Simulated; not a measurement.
Reactions of C$_{4}$H$_{11}$BO, SMILES `CCB(O)CC`.

Computed with an electronic-structure code on PBE0-D4/def2-TZVP structures; ΔE is electronic, products minus reactants. CCSD(T)/CBS is the MP2 limit (def2-TZVPP, def2-QZVPP) plus CCSD(T) − MP2 in def2-TZVPP, frozen cores. This one scheme is used for every species. DFT in def2-TZVPP. B3LYP here is the variant with VWN-RPA as its local correlation; programs differ in this. Elements past krypton have def2 core potentials. For Br, Cd, In, Mg outer-core shells are correlated without core-valence functions, which leaves a few kJ/mol of doubt a bond. Scalar relativity is left out up to krypton. Each species was taken in one conformer, which may not be the lowest.

| reaction | B2PLYP (kJ/mol) | B3LYP-D4 (kJ/mol) | CCSD(T)/CBS(def2) (kJ/mol) |
| --- | --- | --- | --- |
| `CCB(O)CC` + `OB(O)S` → `CCSB(O)O` + `CCBO` | 34 | 35 | 36 |
| `CCB(O)CC` + H–F → `CCB(F)CC` + H₂O | -21 | -19 | -16 |
| `CCB(O)CC` + `CC[SiH](C)F` → `CCB(CC)CC` + `C[SiH](O)F` | 28 | 29 | 24 |
| `CCB(O)CC` + `CB(O)Br` → `COB(C)Br` + `CCB(C)O` | 32 | 30 | 37 |
| `CCB(O)CC` + `[NH2][Cd][Br]` → `CCB(O)Br` + `C[CH2][Cd][NH2]` | 86 | 90 | 89 |
| `CCB(O)CC` + `[SiH3]S` → `CCS[SiH3]` + `CCBO` | 43 | 44 | 45 |
| `CCB(O)CC` + `[OH][InH2]` → `C[O][InH2]` + `CCB(C)O` | 39 | 37 | 45 |
| `CCB(O)CC` + `C=N` → `C=NC` + `CCB(C)O` | -7 | -6 | -1 |
| `CCB(O)CC` + `C[O][Mg][OH]` → `CCB(O)O` + `C[CH2][Mg][O]C` | 2 | 3 | 6 |
| `CCB(O)CC` + `C#CNCN` → `C#CN(C)CN` + `CCB(C)O` | -1 | -2 | 0 |

Largest T1 diagnostic: 0.017, for `[OH][InH2]`.

Wall times of runs on species here (2 to 22 atoms): PBE0-D4/def2-TZVPP single point (27 runs), 0.15 to 7.5 s each on 2 to 8 threads, plus one NVIDIA H100 GPU for 2 of the runs; PBE0-D4/def2-TZVP vibrational analysis (22 runs), 0.8 s to 6.6 min each on 2 to 4 threads. They ran on various AMD EPYC, Arm Neoverse and Intel Xeon processors (where recorded). Some hosts and some GPUs were shared, and the program was a development build.
